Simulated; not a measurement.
Reactions of CH$_{5}$AlSSi (`[SH][Al]1[CH2][SiH2]1`).

Computed with an electronic-structure code on PBE0-D4/def2-TZVP structures; ΔE is electronic, products minus reactants. CCSD(T)/CBS is the MP2 limit (def2-TZVPP, def2-QZVPP) plus CCSD(T) − MP2 in def2-TZVPP, frozen cores. This one scheme is used for every species, atoms too. Open shells (•) are unrestricted, without spin–orbit coupling. Spin–orbit coupling would lower the free atoms: a little for Al, C, S, Si. Bonds to Ge are less sure, by a few kJ/mol each and by 10 to 20 or more in all where they break to atoms, as the def2 sets lack core-valence functions. Scalar relativity is left out up to krypton. One conformer a species, not always the lowest.

| reaction | CCSD(T)/CBS(def2) (kJ/mol) |
| --- | --- |
| `[SH][Al]1[CH2][SiH2]1` + H₂ → `[CH2]1[AlH][SiH2]1` + H₂S | 100 |
| `[SH][Al]1[CH2][SiH2]1` + GeH₄ → `[GeH3][Al]1[CH2][SiH2]1` + H₂S | 78 |
| `[SH][Al]1[CH2][SiH2]1` → Al• + C• + 5 H• + S• + Si• | 2806 |
| `[SH][Al]1[CH2][SiH2]1` + SiH₄ → `[SiH3][Al]1[CH2][SiH2]1` + H₂S | ? |
| `[SH][Al]1[CH2][SiH2]1` + HCl → `[Cl][Al]1[CH2][SiH2]1` + H₂S | -44 |
| `[SH][Al]1[CH2][SiH2]1` + H–F → `[F][Al]1[CH2][SiH2]1` + H₂S | -58 |
| `[SH][Al]1[CH2][SiH2]1` + CH₄ → `[CH3][Al]1[CH2][SiH2]1` + H₂S | ? |

Q: Fill in the missing values. (Best estimate.)

A: the program gave: `[SH][Al]1[CH2][SiH2]1` + SiH₄ → `[SiH3][Al]1[CH2][SiH2]1` + H₂S: +103.0 kJ/mol; `[SH][Al]1[CH2][SiH2]1` + CH₄ → `[CH3][Al]1[CH2][SiH2]1` + H₂S: +120.2 kJ/mol.

Largest T1 diagnostic: 0.018, for Al•.

Wall-clock times of runs on species here (2 to 11 atoms): PBE0-D4/def2-TZVPP single point (14 runs), 0.05 to 6 s each; PBE0-D4/def2-TZVP relaxation (14 runs), 0.15 s to 2 min each; CCSD(T)/def2-TZVPP single point (14 runs), 0.1 s to 9.7 min each; MP2/def2-QZVPP single point (7 runs), 11 to 37 s each. They ran on 2 to 4 threads of various AMD EPYC, Arm Neoverse and Intel Xeon processors (where recorded). Some hosts were shared, and the program was a development build.
